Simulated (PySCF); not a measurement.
Can point charges reproduce the dipole moment of GaH2(NCO) (`O=C=[N][GaH2]`)?

Coordinates (PBE0-D3(BJ)/def2-SVP, Å) and charges (e) from the PBE0/pcSseg-1 (pcSseg-2 on Ga) density (PySCF):

```json
{"atom": "Ga1", "x": "0.638", "y": "1.118", "z": "-0.001", "Mulliken": "+0.4691", "IAO": "+0.6870", "Hirshfeld": "+0.5150", "ESP-fitted": "+0.7890"}
{"atom": "H2", "x": "2.189", "y": "0.987", "z": "0.044", "Mulliken": "-0.0248", "IAO": "-0.1365", "Hirshfeld": "-0.1135", "ESP-fitted": "-0.2041"}
{"atom": "H3", "x": "-0.243", "y": "2.401", "z": "-0.039", "Mulliken": "-0.0247", "IAO": "-0.1363", "Hirshfeld": "-0.1133", "ESP-fitted": "-0.2037"}
{"atom": "N4", "x": "-0.280", "y": "-0.464", "z": "-0.017", "Mulliken": "-0.6586", "IAO": "-0.5494", "Hirshfeld": "-0.3014", "ESP-fitted": "-0.5709"}
{"atom": "C5", "x": "-0.865", "y": "-1.510", "z": "-0.001", "Mulliken": "+0.5917", "IAO": "+0.5193", "Hirshfeld": "+0.2233", "ESP-fitted": "+0.5758"}
{"atom": "O6", "x": "-1.437", "y": "-2.532", "z": "0.012", "Mulliken": "-0.3528", "IAO": "-0.3840", "Hirshfeld": "-0.2100", "ESP-fitted": "-0.3862"}
```

Problem. What dipole does each set of charges give (1 e·Å = 4.803 D), and what does the density give?

Solution. The full density gives (1.51, 2.64, 0.01) D, 3.04 D in size; dipole vectors point from the negative to the positive end.

```csv
scheme,μx,μy,μz,size (D),share of the full size (%),angle to the full dipole (°)
Mulliken,2.07,3.58,0.03,4.14,136,0
IAO,2.06,3.60,0.01,4.14,136,0
Hirshfeld,1.44,2.53,0.01,2.91,96,0
ESP-fitted,1.55,2.71,0.01,3.12,103,0
```

Problem. Which set comes closest?

Solution. Length of the difference vector: ESP-fitted 0.08 D, Hirshfeld 0.13 D, Mulliken 1.09 D, IAO 1.10 D. Closest: ESP-fitted. ESP charges are fitted to the potential around the molecule, whose slowest-falling term is the dipole's. The schemes that divide the density aren't constrained to reproduce the dipole.

Problem. What is left for the Hirshfeld atoms' own dipoles?

Solution. The shares of the density sum to the whole, so what Σ q r misses lies in dipoles about the nuclei. The atomic dipoles sum to (1.51, 2.64, 0.01) − (1.44, 2.53, 0.01) = (0.07, 0.11, 0.00) D, 0.13 D in size.

Problem. With the origin at the mean of the coordinates, (0.000, 0.000, 0.000) Å, which are the largest single terms, by size, of the Hirshfeld dipole along the direction of the full one?

Solution. Ga1 +3.18, O6 +2.94, C5 -1.87, H3 -1.07, H2 -1.06 D; all 6 atoms together +2.91 D. The single terms depend on the origin, their sum doesn't.

Problem. Give the size of the full dipole in other units.

Solution. 3.04 D = 1.196 au = 0.633 e·Å = 10.14 × 10⁻³⁰ C·m.

Isolated species at its PBE0-D3(BJ)/def2-SVP geometry, gas phase. The calculation is non-relativistic, for gallium too.

Cost: the PBE0/pcSseg-1 Ga:pcSseg-2 NMR shielding run behind this (6 atoms in its input) took 12 s (wall time) on one thread (processor not recorded).
